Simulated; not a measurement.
# Reading a saddle point

A first-order saddle point of CH₇NOSi, singlet, PBE0-D4/def2-TZVP, with one imaginary mode of 772i cm⁻¹:

Si1  (-0.868, 0.412, -0.155)
N2  (0.860, 0.663, -0.861)
O3  (-1.176, -1.146, 0.163)
C4  (0.062, -1.049, 1.015)
H5  (1.079, 0.009, 0.027)
H6  (-1.008, 1.475, 0.869)
H7  (-1.705, 0.815, -1.330)
H8  (1.253, 1.595, -0.806)
H9  (1.049, 0.249, -1.768)
H10  (0.683, -1.919, 0.779)
H11  (-0.230, -1.102, 2.066)
(Å)

Computed with an electronic-structure code (basis: def2-TZVPP and def2-QZVPP); correlated methods freeze the cores. Extrapolation: Hartree–Fock as exp(−7.88 √X), correlation as X^−2.97.

(1) Which contacts change along the imaginary mode, and what lies on either side? (A judgement: the text doesn't fix the answer.)

(2) Which side is lower, and how far does the saddle lie above each? (An estimate is asked for; the value comes from the calculation.)

The T1 diagnostic stays at or below 0.013.

Results:

(1) By the calculation: The step is CH₇NOSi ([CH3][O][SiH2][NH2]) → CH₄OSi ([CH2]1[O][SiH2]1) + NH₃, with the molecules in contact on both sides. Shortening one way: Si1–C4, N2–H5; lengthening the same way: Si1–N2, C4–H5.
```json
{"pair": "Si1–C4", "one side (Å)": "2.68", "saddle (Å)": "2.09", "other side (Å)": "1.81"}
{"pair": "N2–H5", "one side (Å)": "3.22", "saddle (Å)": "1.12", "other side (Å)": "1.01"}
{"pair": "Si1–N2", "one side (Å)": "1.71", "saddle (Å)": "1.88", "other side (Å)": "2.23"}
{"pair": "C4–H5", "one side (Å)": "1.10", "saddle (Å)": "1.77", "other side (Å)": "3.39"}
```

(2) The calculation gives: The side with Si1–N2, C4–H5 short is lower by 50.83 kcal/mol; the saddle lies 72.66 kcal/mol above it and 21.83 kcal/mol above the other (CCSD(T) at an estimated basis limit (MP2 extrapolated from triple and quadruple zeta, plus CCSD(T) − MP2 in triple zeta); electronic energies).

Labels in which every atom is bracketed show which atoms are joined, not bond orders.

For scale, one of the runs: CCSD(T)/def2-TZVPP, 233 basis functions, launched by `dft run in.yaml --threads 4 --pin off --events-out ev --progress --plain --max-ram 9574MiB`. Time: 64 s of wall clock on 4 CPU threads of an Arm Neoverse V2; the host was shared. Peak host memory: 4.2 GiB.
